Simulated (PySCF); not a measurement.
**Ionisation energy of Cm⁹²⁺ by level of theory**

Cm⁹²⁺ [He] 2s2 (1S) → Cm⁹³⁺ [He] 2s1 (2S), as a difference of total energies. All numbers are calculated (PySCF 2.14, scalar relativity by spin-free X2C-1e, in an even-tempered Gaussian basis (18 s from 87 bohr⁻², ratio 2.2; 8 p from 130 bohr⁻², ratio 2.4; 5 d from 400 bohr⁻², ratio 2.4; 5 f from 600 bohr⁻², ratio 2.4; 4 g from 890 bohr⁻², ratio 2.4)). Correlated levels: nothing frozen; virtual orbitals above 40 to 60 times the deepest correlated orbital energy dropped. The calculations carry no spin-orbit coupling.

```json
{"method": "UHF", "ionisation energy (eV)": "36069.1"}
{"method": "LDA", "ionisation energy (eV)": "36050.6"}
{"method": "PBE", "ionisation energy (eV)": "36084.9"}
{"method": "PBE0", "ionisation energy (eV)": "36081.3"}
{"method": "r2SCAN", "ionisation energy (eV)": "36066.8"}
{"method": "TPSSh", "ionisation energy (eV)": "36080.1"}
{"method": "r2SCANh", "ionisation energy (eV)": "36067.2"}
{"method": "MP2 (all electrons)", "ionisation energy (eV)": "36072.8"}
{"method": "SCS-MP2 (all electrons)", "ionisation energy (eV)": "36073.4"}
```

Q: How much does correlation contribute at MP2 (all electrons)?

A: 36072.8 − (36069.1) = 3.7 eV, measured against UHF.

For this ion Breit and QED terms and the two-electron picture change, all absent here, outweigh the differences among the correlated methods.

For comparison: 36000 ± 400 eV (theoretical estimate listed by NIST; NIST Atomic Spectra Database, ionization energies).
